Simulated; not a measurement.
Values are calculated unless marked as measured or tabulated.
Species: neutral magnesium. Configuration: [He] 2s1.75 2p6 3s2 3d0.25 (fractional occupations, a model configuration). Code: a radial shooting solver on a logarithmic mesh with Libxc functionals. Model: Dirac Kohn-Sham, PBEsol, spin-unpolarised, spherical densities, finite nucleus; open shells fill j = l - 1/2 first; Fermi nuclear charge, rms radius 3.057 fm.

Unscreened Slater integrals over Kohn-Sham orbitals (eV). Large and small components are both included.

\begin{tabular}{lr}
integral & value \\ \hline
F0(3d3/2,3d3/2) & 1.0960 \\
F2(3d3/2,3d3/2) & 0.61731 \\
F0(3d3/2,3s1/2) & 1.3805 \\
G2(3d3/2,3s1/2) & 0.013309 \\
F0(3d3/2,2p3/2) & 1.3823 \\
F2(3d3/2,2p3/2) & 0.0047107 \\
G1(3d3/2,2p3/2) & 0.00029124 \\
G3(3d3/2,2p3/2) & 0.00015927 \\
F0(3d3/2,2p1/2) & 1.3823 \\
G1(3d3/2,2p1/2) & 0.00028826 \\
F0(3s1/2,3s1/2) & 8.3918 \\
F0(3s1/2,2p3/2) & 11.218 \\
G1(3s1/2,2p3/2) & 0.63944 \\
F0(3s1/2,2p1/2) & 11.221 \\
G1(3s1/2,2p1/2) & 0.63813 \\
F0(2p3/2,2p3/2) & 36.993 \\
F2(2p3/2,2p3/2) & 16.745 \\
F0(2p3/2,2p1/2) & 37.054 \\
G2(2p3/2,2p1/2) & 16.757 \\
F0(2p1/2,2p1/2) & 37.115 \\
\end{tabular}

Timing: the calculation behind this took 0.16 s of wall time on one thread (processor not recorded).
